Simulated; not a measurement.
Pa LX, configuration [Ar] 3d10 4s2 4p2. Method: scalar-relativistic Kohn-Sham, PBE, spin-unpolarised, spherical densities, point nucleus; computed with a radial shooting solver on a logarithmic mesh with Libxc functionals.

Unscreened Slater integrals over Kohn-Sham orbitals (hartree).

| integral | value |
|---|---|
| F0(4p,4p) | 2.9474 |
| F2(4p,4p) | 1.5226 |
| F0(4p,4s) | 3.0035 |
| G1(4p,4s) | 2.0071 |
| F0(4p,3d) | 3.7204 |
| F2(4p,3d) | 1.1047 |
| G1(4p,3d) | 0.35680 |
| G3(4p,3d) | 0.36446 |
| F0(4p,3p) | 3.6568 |
| F2(4p,3p) | 1.1767 |
| G0(4p,3p) | 0.32341 |
| G2(4p,3p) | 0.38741 |
| F0(4s,4s) | 3.0663 |
| F0(4s,3d) | 3.8238 |
| G2(4s,3d) | 0.38037 |
| F0(4s,3p) | 3.7564 |
| G1(4s,3p) | 0.39358 |
| F0(3d,3d) | 6.6379 |
| F2(3d,3d) | 3.4083 |
| F4(3d,3d) | 2.1992 |
| F0(3d,3p) | 6.2098 |
| F2(3d,3p) | 2.9856 |
| G1(3d,3p) | 3.2404 |
| G3(3d,3p) | 2.1519 |
| F0(3p,3p) | 5.9660 |
| F2(3p,3p) | 2.9751 |

Derived for the open shells (J is the average intra-shell exchange parameter used in DFT+U). 4p: J = F2/5 = 0.3045 hartree.

Run time: the calculation behind this needed 0.11 s of wall time on one thread (processor not recorded).
